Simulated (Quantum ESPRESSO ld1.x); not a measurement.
Input file for ld1.x (Quantum ESPRESSO 7.5):

```
 &input
    zed=95.0,
    iswitch=1,
    rel=2,
    dft='SLA-VWN',
    config='[Rn] 5f7 7s2',
    rel_dist='energy',
    verbosity='high',
    lsmall=.true.,
    prefix='ld1',
    max_out_wfc=37,
    file_charge='ld1.rho',
 /
```

Command: `OMP_NUM_THREADS=1 ld1.x < ld1.in > ld1.out`

It prints (banner and zero overlaps left out):

```
     Program LD1 v.7.5 starts

 classical turning point too close to mesh           7           0          -1   [2 such lines]
 classical turning point too close to mesh           5           3           3
 state nlj           5           3   2.5000000000000000       not converged   [4 such lines]
     --------------------------- All-electron run ----------------------------

     dirac relativistic calculation

     atomic number is 95.00
     dft =SLA-VWN   lsd =0 sic =0 latt =0  beta=0.20 tr2=1.0E-14
     Exchange-correlation= SLA-VWN
                           (   1   2   0   0   0   0   0)
     mesh =2145 r(mesh) =  99.29777 a.u. xmin = -8.00 dx = 0.00800
     1 Ry =  13.60569312 eV, c = 137.03599908

     n l j   nl                  e(Ry)          e(Ha)          e(eV)
     Spin orbit split results
     1 0 0.5 1S 1( 2.00)   -9205.286597128   -4602.643298564-125244.3045497
     2 0 0.5 2S 1( 2.00)   -1740.273767076    -870.136883538 -23677.6308248
     2 1 0.5 2P 1( 2.00)   -1679.640984093    -839.820492047 -22852.6797864
     2 1 1.5 2P 1( 4.00)   -1349.310037871    -674.655018935 -18358.2983030
     3 0 0.5 3S 1( 2.00)    -443.645659237    -221.822829619  -6036.1066949
     3 1 0.5 3P 1( 2.00)    -416.128314130    -208.064157065  -5661.7141418
     3 1 1.5 3P 1( 4.00)    -339.372647681    -169.686323840  -4617.4000987
     4 0 0.5 4S 1( 2.00)    -114.968256557     -57.484128279  -1564.2228176
     4 1 0.5 4P 1( 2.00)    -102.474973590     -51.237486795  -1394.2430435
     4 1 1.5 4P 1( 4.00)     -82.119384293     -41.059692147  -1117.2911421
     3 2 1.5 3D 1( 4.00)    -296.412374287    -148.206187143  -4032.8958024
     3 2 2.5 3D 1( 6.00)    -281.129903911    -140.564951956  -3824.9672003
     5 0 0.5 5S 1( 2.00)     -25.794512362     -12.897256181   -350.9522195
     5 1 0.5 5P 1( 2.00)     -20.820682103     -10.410341051   -283.2798113
     5 1 1.5 5P 1( 4.00)     -15.784890240      -7.892445120   -214.7643726
     4 2 1.5 4D 1( 4.00)     -62.416291024     -31.208145512   -849.2169015
     4 2 2.5 4D 1( 6.00)     -58.716091704     -29.358045852   -798.8731251
     6 0 0.5 6S 1( 2.00)      -3.714980942      -1.857490471    -50.5448907
     5 2 1.5 5D 1( 4.00)      -8.541544782      -4.270772391   -116.2136371
     5 2 2.5 5D 1( 6.00)      -7.794134405      -3.897067203   -106.0446009
     4 3 2.5 4F 1( 6.00)     -32.753781263     -16.376890632   -445.6378965
     4 3 3.5 4F 1( 8.00)     -31.762768634     -15.881384317   -432.1544828
     6 1 0.5 6P 1( 2.00)      -2.278464686      -1.139232343    -31.0000913
     6 1 1.5 6P 1( 4.00)      -1.498144633      -0.749072317    -20.3832961
     5 3 2.5 5F 1( 6.00)      -0.214597467      -0.107298734     -2.9197473
     5 3 3.5 5F 1( 1.00)      -0.131000518      -0.065500259     -1.7823528
     7 0 0.5 7S 1( 2.00)      -0.298245517      -0.149122759     -4.0578370
     Averaged results
     1 0     1S 1( 2.00)   -9205.286597128   -4602.643298564-125244.3045497
     2 0     2S 1( 2.00)   -1740.273767076    -870.136883538 -23677.6308248
     2 1     2P 1( 6.00)   -1459.420353278    -729.710176639 -19856.4254642
     3 0     3S 1( 2.00)    -443.645659237    -221.822829619  -6036.1066949
     3 1     3P 1( 6.00)    -364.957869831    -182.478934915  -4965.5047797
     4 0     4S 1( 2.00)    -114.968256557     -57.484128279  -1564.2228176
     4 1     4P 1( 6.00)     -88.904580726     -44.452290363  -1209.6084426
     3 2     3D 1(10.00)    -287.242892061    -143.621446031  -3908.1386411
     5 0     5S 1( 2.00)     -25.794512362     -12.897256181   -350.9522195
     5 1     5P 1( 6.00)     -17.463487528      -8.731743764   -237.6028522
     4 2     4D 1(10.00)     -60.196171432     -30.098085716   -819.0106357
     6 0     6S 1( 2.00)      -3.714980942      -1.857490471    -50.5448907
     5 2     5D 1(10.00)      -8.093098556      -4.046549278   -110.1122154
     4 3     4F 1(14.00)     -32.187488332     -16.093744166   -437.9330887
     6 1     6P 1( 6.00)      -1.758251318      -0.879125659    -23.9222279
     5 3     5F 1( 7.00)      -0.166827782      -0.083413891     -2.2698076
     7 0     7S 1( 2.00)      -0.298245517      -0.149122759     -4.0578370

     final scf error:  4.4E-15 reached in  44 iterations

     Etot =  -61011.929699 Ry,  -30505.964849 Ha, -830109.592321 eV

     Ekin =   76293.754119 Ry,   38146.877059 Ha, 1038029.405740 eV
     Encl = -158984.329090 Ry,  -79492.164545 Ha,-2163091.992958 eV
     Eh   =   22665.446921 Ry,   11332.723461 Ha,  308379.115305 eV
     Exc  =    -986.801649 Ry,    -493.400824 Ha,  -13426.120409 eV
```

Run on one thread of a shared host, so times are rough (Intel(R) Xeon(R) Processor @ 2.60GHz): 0.96 s of CPU time, 1.5 s wall, 44 iterations on 2145 mesh points.
